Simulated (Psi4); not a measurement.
C2H10BN, charge -1, doublet, at the geometry of the source list (a state made from the parent by changing its charge; the spin is typed, not shown lowest) (a gas-phase anion, which may not be bound at this level); PBE/STO-3G (Psi4).

Input for Psi4:
```
memory 2 GB

molecule {
-1 2
B     1.25460000    0.28220000    0.81690000
H     1.84900000   -0.72330000    1.06550000
H     1.76290000    0.91750000   -0.05490000
H     1.03460000    0.93010000    1.79660000
C    -0.10710000   -1.14110000   -0.83750000
N    -0.21740000   -0.18940000    0.25800000
C    -1.03850000    0.95350000   -0.11320000
H    -1.08970000   -1.47870000   -1.18160000
H     0.41760000   -0.66330000   -1.66360000
H     0.47850000   -1.99910000   -0.51580000
H    -0.63880000   -0.65320000    1.05850000
H    -2.04080000    0.64840000   -0.42920000
H    -0.55050000    1.48220000   -0.93080000
H    -1.11440000    1.63410000    0.73130000
}

set {
  basis sto-3g
  reference uks
}

energy('pbe')
print_variables()
```

The log (banner, timings and long lists left out):

```
   => Loading Basis Set <=

    Name: STO-3G
    Role: ORBITAL
    Keyword: BASIS

         ---------------------------------------------------------
                                   SCF
               by Justin Turney, Rob Parrish, Andy Simmonett
                          and Daniel G. A. Smith
                              UKS Reference
         ---------------------------------------------------------

  ==> Geometry <==

    Molecular point group: c1
    Full point group: C1

    Geometry (in Angstrom), charge = -1, multiplicity = 2:

       Center              X                  Y                   Z               Mass
    ------------   -----------------  -----------------  -----------------  -----------------
         B            1.303168538965     0.310988239731     0.798742733046    11.009305360000
         H            1.897568538965    -0.694511760269     1.047342733046     1.007825032230
         H            1.811468538965     0.946288239731    -0.073057266954     1.007825032230
         H            1.083168538965     0.958888239731     1.778442733046     1.007825032230
         C           -0.058531461035    -1.112311760269    -0.855657266954    12.000000000000
         N           -0.168831461035    -0.160611760269     0.239842733046    14.003074004430
         C           -0.989931461035     0.982288239731    -0.131357266954    12.000000000000
         H           -1.041131461035    -1.449911760269    -1.199757266954     1.007825032230
         H            0.466168538965    -0.634511760269    -1.681757266954     1.007825032230
         H            0.527068538965    -1.970311760269    -0.533957266954     1.007825032230
         H           -0.590231461035    -0.624411760269     1.040342733046     1.007825032230
         H           -1.992231461035     0.677188239731    -0.447357266954     1.007825032230
         H           -0.501931461035     1.510988239731    -0.948957266954     1.007825032230
         H           -1.065831461035     1.662888239731     0.713142733046     1.007825032230

  Running in c1 symmetry.

  Rotational constants: A =      0.27900  B =      0.25590  C =      0.15558 [cm^-1]
  Rotational constants: A =   8364.10289  B =   7671.62238  C =   4664.30585 [MHz]
  Nuclear repulsion =  136.792257531298247

  Charge       = -1
  Multiplicity = 2
  Electrons    = 35
  Nalpha       = 18
  Nbeta        = 17

  ==> Algorithm <==

  SCF Algorithm Type is DF.
  DIIS enabled.
  MOM disabled.
  Fractional occupation disabled.
  Guess Type is SAD.
  Energy threshold   = 1.00e-06
  Density threshold  = 1.00e-06
  Integral threshold = 1.00e-12

  ==> Primary Basis <==

  Basis Set: STO-3G
    Blend: STO-3G
    Number of shells: 22
    Number of basis functions: 30
    Number of Cartesian functions: 30
    Spherical Harmonics?: true
    Max angular momentum: 1

  ==> DFT Potential <==

   => LibXC <=

    Version 7.1.2
    S. Lehtola, C. Steigemann, M. J. T. Oliveira, and M. A. L. Marques,  SoftwareX 7, 1–5 (2018) (10.1016/j.softx.2017.11.002)

   => Composite Functional: PBE <=

    PBE GGA Exchange-Correlation Functional

    J.P. Perdew et. al., Phys. Rev. Lett., 77(18), 3865-3868, 1996

    Deriv               =              1
    GGA                 =           TRUE
    Meta                =          FALSE

    Exchange Hybrid     =          FALSE
    MP2 Hybrid          =          FALSE

   => Exchange Functionals <=

    1.0000     XC_GGA_X_PBE

   => Correlation Functionals <=

    1.0000     XC_GGA_C_PBE

   => LibXC Density Thresholds  <==

    XC_GGA_C_PBE:  1.00E-12
    XC_GGA_X_PBE:  1.00E-15

   => Molecular Quadrature <=

    Radial Scheme          =       TREUTLER
    Pruning Scheme         =           NONE
    Nuclear Scheme         =       TREUTLER

    Blocking Scheme        =         OCTREE
    BS radius alpha        =              1
    Pruning alpha          =              1
    Radial Points          =             75
    Spherical Points       =            302
[...]

   -------------------------
    Irrep   Nso     Nmo
   -------------------------
     A         30      30
   -------------------------
    Total      30      30
   -------------------------

  ==> Iterations <==

                           Total Energy        Delta E     RMS |[F,P]|

   @DF-UKS iter SAD:  -157.38833742680583   -1.57388e+02   0.00000e+00
   @DF-UKS iter   1:  -159.12382914507975   -1.73549e+00   8.19164e-03 ADIIS/DIIS
   @DF-UKS iter   2:  -159.11668398811477    7.14516e-03   1.23568e-02 ADIIS/DIIS
   @DF-UKS iter   3:  -159.21618766650099   -9.95037e-02   3.52078e-03 ADIIS/DIIS
   @DF-UKS iter   4:  -159.22158792474900   -5.40026e-03   3.05253e-03 ADIIS/DIIS
   @DF-UKS iter   5:  -159.23040665552119   -8.81873e-03   2.40411e-04 ADIIS/DIIS
   @DF-UKS iter   6:  -159.23037105243554    3.56031e-05   3.21629e-04 ADIIS/DIIS
   @DF-UKS iter   7:  -159.23044463150126   -7.35791e-05   1.08406e-04 ADIIS/DIIS
   @DF-UKS iter   8:  -159.23045363276103   -9.00126e-06   4.14085e-05 DIIS
   @DF-UKS iter   9:  -159.23045466353807   -1.03078e-06   1.10087e-05 DIIS
   @DF-UKS iter  10:  -159.23045475000006   -8.64620e-08   2.00074e-06 DIIS
   @DF-UKS iter  11:  -159.23045475358307   -3.58301e-09   3.43982e-07 DIIS
  Energy and wave function converged.

  ==> Post-Iterations <==

   Electrons on quadrature grid:
      Nalpha   =   18.0000166754 ; deviation = 1.668e-05
      Nbeta    =   17.0000148322 ; deviation = 1.483e-05
      Ntotal   =   35.0000315077 ; deviation = 3.151e-05

   @Spin Contamination Metric:   1.076953320E-03
   @S^2 Expected:                7.500000000E-01
   @S^2 Observed:                7.510769533E-01
   @S   Expected:                5.000000000E-01
   @S   Observed:                5.000000000E-01

    Orbital Energies [Eh]
    ---------------------

    Alpha Occupied:

[...]
    Alpha Virtual:

[...]
    Beta Occupied:

[...]
    Beta Virtual:

[...]
      30A      0.836780

    Final Occupation by Irrep:
              A
    DOCC [    17 ]
    SOCC [     1 ]
    NA   [    18 ]
    NB   [    17 ]

  @DF-UKS Final Energy:  -159.23045475358307

   => Energetics <=

    Nuclear Repulsion Energy =            136.7922575312982474
    One-Electron Energy =                -493.6922942320377956
    Two-Electron Energy =                 223.6082880645585078
    DFT Exchange-Correlation Energy =     -25.9387061174020630
    Empirical Dispersion Energy =           0.0000000000000000
    VV10 Nonlocal Energy =                  0.0000000000000000
    Total Energy =                       -159.2304547535830750

  UHF NO Occupations:
  HONO-2 :   16  A 1.9998825
  HONO-1 :   17  A 1.9998125
  HONO-0 :   18  A 1.0000000
  LUNO+0 :   19  A 0.0001875
  LUNO+1 :   20  A 0.0001175
  LUNO+2 :   21  A 0.0000634
  LUNO+3 :   22  A 0.0000355

Computation Completed

Properties will be evaluated at   0.000000,   0.000000,   0.000000 [a0]

Properties computed using the SCF density matrix

 Multipole Moments:

 ------------------------------------------------------------------------------------
     Multipole            Electronic (a.u.)      Nuclear  (a.u.)        Total (a.u.)
 ------------------------------------------------------------------------------------

 L = 1.  Multiply by 2.5417464519 to convert [e a0] to [Debye]
 Dipole X            :         -0.9464604           -0.6853464           -1.6318068
 Dipole Y            :         -0.5492851            0.0625502           -0.4867349
 Dipole Z            :          0.3322390           -1.0488870           -0.7166479
 Magnitude           :                                                    1.8475087

 ------------------------------------------------------------------------------------

  Variable Map:
  ----------------------------------------------------------------------------
[...]
  Array Variable Map:
  ----------------------------------------------------------------------------
[...]
[...]
```
